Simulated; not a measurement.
`CB[CH2][AlH2]` + `BC#C` → `C#CBBC` + `[CH3][AlH2]`  (formal exchange of groups at a B–C bond)

Calculated with an electronic-structure code (gas phase, PBE0-D4/def2-TZVP geometries, no zero-point term in ΔE). CCSD(T)/CBS adds triple-zeta CCSD(T) − MP2 to the extrapolated MP2 energy (def2 sets, frozen cores). This one scheme is used for every species. DFT in def2-TZVPP. B3LYP here is the variant with VWN-RPA as its local correlation; programs differ in this. One conformer a species, not always the lowest.

CCSD(T)/CBS gives +46.7 kJ/mol.

Another level gave +41.8 kJ/mol. Which?
A. revPBE/def2-TZVPP
B. RPA@PBE/def2-TZVPP
C. B3LYP-D4/def2-TZVPP
D. PBE-QIDH/def2-TZVPP

C. B3LYP-D4 41.8, revPBE 34.2, PBE-QIDH 46.2, RPA@PBE/def2-TZVPP 50.7 kJ/mol.

Largest T1 diagnostic among the species: 0.014.

From BLYP to BHLYP (50 % exact exchange), in def2-TZVPP and without D4, ΔE moves by +5.6 kJ/mol. Leaving LDA and LC-ωPBE aside and taking each functional with its dispersion term where it has one, the values, not all of them listed here, spread over 10.8 kJ/mol, from B97M-V to ωB97M-V. LDA lies +5.0 kJ/mol from PBE without D4. In def2-TZVPP, CCSD(T) changes the Hartree–Fock value by +6.3 kJ/mol (the triples alone add +1.8 kJ/mol) and MP2 changes it by +11.8 kJ/mol.

CCSD(T)/CBS has its own doubt, a few kJ/mol and more with outer-core shells, so smaller differences from it don't rank the levels.

Wall-clock times of runs on species here (6 to 12 atoms): PBE0-D4/def2-TZVPP single point (4 runs), 1.2 to 7.5 s each; CCSD(T)/def2-TZVPP single point (4 runs), 6 s to 9.9 min each. They ran on 2 threads of AMD EPYC 7B13 or Intel Xeon at 2.5 GHz (where recorded). Some hosts were shared, so the times are rough. The program was a development build.
